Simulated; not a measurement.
Ionisation ladder of tantalum, from Ta22+ to Ta43+. Each ion is in the ground configuration listed by NIST, and IE = E(next ion) - E(this ion). Calculated with a radial shooting solver on a logarithmic mesh with Libxc functionals: Dirac Kohn-Sham, PBE, spin-unpolarised, spherical densities, finite nucleus; open shells fill j = l - 1/2 first; Fermi nuclear charge, rms radius 5.3507 fm.

| species | configuration | E (hartree) | IE, Delta-SCF (eV) | IE, NIST (eV) | kind | error (eV) |
|---|---|---|---|---|---|---|
| Ta22+ | [Kr] 4d10 4f5 | -15426.0820 | 633.02 | 660 | theory | -27.0 |
| Ta23+ | [Kr] 4d10 4f4 | -15402.8188 | 679.07 | 700 | theory | -20.9 |
| Ta24+ | [Kr] 4d10 4f3 | -15377.8634 | 726.28 | 750 | theory | -23.7 |
| Ta25+ | [Kr] 4d10 4f2 | -15351.1732 | 774.62 | 790 | theory | -15.4 |
| Ta26+ | [Kr] 4d10 4f1 | -15322.7066 | 824.07 | 832 | theory | -7.9 |
| Ta27+ | [Kr] 4d10 | -15292.4224 | 1064.9 | 1064 | theory | +0.9 |
| Ta28+ | [Kr] 4d9 | -15253.2898 | 1113.6 | 1110 | theory | +3.6 |
| Ta29+ | [Kr] 4d8 | -15212.3653 | 1163.0 | 1160 | theory | +3.0 |
| Ta30+ | [Kr] 4d7 | -15169.6266 | 1213.0 | 1211 | theory | +2.0 |
| Ta31+ | [Kr] 4d6 | -15125.0514 | 1263.5 | 1262 | theory | +1.5 |
| Ta32+ | [Kr] 4d5 | -15078.6181 | 1314.7 | 1313 | theory | +1.7 |
| Ta33+ | [Kr] 4d4 | -15030.3053 | 1384.1 | 1382 | theory | +2.1 |
| Ta34+ | [Kr] 4d3 | -14979.4393 | 1437.1 | 1434 | theory | +3.1 |
| Ta35+ | [Kr] 4d2 | -14926.6261 | 1490.7 | 1490 | theory | +0.7 |
| Ta36+ | [Kr] 4d1 | -14871.8452 | 1544.8 | 1542 | theory | +2.8 |
| Ta37+ | [Kr] | -14815.0764 | 1751.4 | 1748 | theory | +3.4 |
| Ta38+ | [Ar] 3d10 4s2 4p5 | -14750.7121 | 1804.9 | 1799 | theory | +5.9 |
| Ta39+ | [Ar] 3d10 4s2 4p4 | -14684.3829 | 1858.6 | 1857 | theory | +1.6 |
| Ta40+ | [Ar] 3d10 4s2 4p3 | -14616.0794 | 1912.6 | 1910 | theory | +2.6 |
| Ta41+ | [Ar] 3d10 4s2 4p2 | -14545.7939 | 2060.7 | 2053 | theory | +7.7 |
| Ta42+ | [Ar] 3d10 4s2 4p1 | -14470.0635 | 2117.8 | 2113 | theory | +4.8 |
| Ta43+ | [Ar] 3d10 4s2 | -14392.2367 | 2267.8 | 2254 | theory | +13.8 |

Reference values: NIST Atomic Spectra Database (exp. = measured, semi-emp. = semi-empirical, theory = theoretical value adopted there). The ionisation energy per charge of the ion left behind rises most, in proportion, at Ta27+ ([Kr] 4d10), from 30.521 to 38.030 eV. Spin polarisation and multiplet splitting are left out, so open shells lie too high by an amount that depends on their filling.

Beside tabulated values, note that spin-unpolarised runs miss the spin-polarisation part of the exchange energy of open shells.

Time and hardware: 23 timed runs behind this took 0.11 to 0.16 s of wall time each (median 0.14 s), on one thread (processor not recorded).
